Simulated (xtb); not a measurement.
Input for xtb:
```
$ xtb mol.xyz --gfn 2 --chrg -1 --gbsa thf --json

# file mol.xyz
3

O      0.00000000     0.31146300     1.00926000
C      0.00000000     0.31146300    -0.21085500
H      0.00000000    -0.62292700    -0.79840500
```

Task: What does this run give for the partial charges in atom order, HOMO-LUMO gap, total energy?

Result: 
```yaml
partial_charges_in_atom_order: O1 -0.62, C2 -0.10, H3 -0.28
HOMO-LUMO gap: 1.82 eV
total_energy: -6.8614 Eh
```
